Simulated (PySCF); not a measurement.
# Partial charges of TeEt2

TeEt2, C4H10Te.
Z-matrix (Å and degrees, PBE0-D3(BJ)/def2-SVP geometry), rows numbered from 1:
```
Te
C   1  2.1701
C   2  1.5157  1  111.91
H   2  1.0994  1  107.14  3  -122.54
H   2  1.0999  1  106.25  3   121.88
H   3  1.1023  2  110.51  1  -179.00
H   3  1.1012  2  111.77  1   -59.55
H   3  1.1008  2  111.59  1    61.21
C   1  2.1691  2   93.52  3  -171.31
C   9  1.5156  1  111.79  2  -179.68
H   9  1.0995  1  106.58  2    58.18
H   9  1.0995  1  106.66  2   -57.51
H  10  1.1022  9  110.54  1  -179.63
H  10  1.1011  9  111.71  1   -60.06
H  10  1.1012  9  111.69  1    60.76
```

Density: PBE0/pcSseg-1 (def2-TZVP on Te) (PySCF); schemes: Mulliken and ESP-fitted. One conformer (not necessarily the lowest) at the PBE0-D3(BJ)/def2-SVP geometry, without solvent, vibrations or thermal averaging. Atoms past krypton carry effective core potentials; spin–orbit coupling is left out.

Q: Give the atomic charges in each scheme.

A: In e; atoms taken as equivalent share a row and are averaged (×n: the atom named and its like, n in all):

```
         atom                     environment  Mulliken  ESP-fitted
          Te1         tellurium bonded to 2 C    -0.112      -0.151
        C2/C9  carbon bonded to C, Te and 2 H    -0.324      -0.247
       C3/C10      carbon bonded to C and 3 H    -0.290      -0.151
H4/H5/H11/H12                  hydrogen on C2    +0.145      +0.124
      H6 (×6)                  hydrogen on C3    +0.127      +0.075
```

Mean size of the charges over all atoms: Mulliken 0.179 e, ESP-fitted 0.126 e. Each set sums to the total charge, 0, to within 0.001 e. The Mulliken scheme gives each basis function's population to the atom it is centred on and halves the overlap population of two atoms between them. The ESP scheme fits charges at the nuclei, held to the total charge, to the electrostatic potential on points at 1.4 to 2.0 times the van der Waals radii.

Some averages cover members that differ in this geometry: C3/C10, ESP-fitted -0.188 to -0.115; H6 (×6), ESP-fitted +0.044 to +0.110; C2/C9, ESP-fitted -0.275 to -0.220 e.

Lowest charge. All schemes agree: Mulliken C2/C9 (-0.324); ESP-fitted C2/C9 (-0.247).

Highest charge. All schemes agree: Mulliken H4/H5/H11/H12 (+0.145); ESP-fitted H4/H5/H11/H12 (+0.124).

Q: How many electrons does the Mulliken scheme count on C10?

A: Its own charge is -0.291 e, so Z − q = 6.291.

Q: Sum the charges by element, for elements with more than one atom.

A: 
```
element  atoms  Mulliken  ESP-fitted
      C      4    -1.229      -0.797
      H     10    +1.342      +0.948
```

The run behind these numbers computed NMR shieldings as well. Time: 50 s (grids of density and orbitals included); peak memory 0.95 GiB. Hardware: an Arm Neoverse N1 with one thread (shared host).
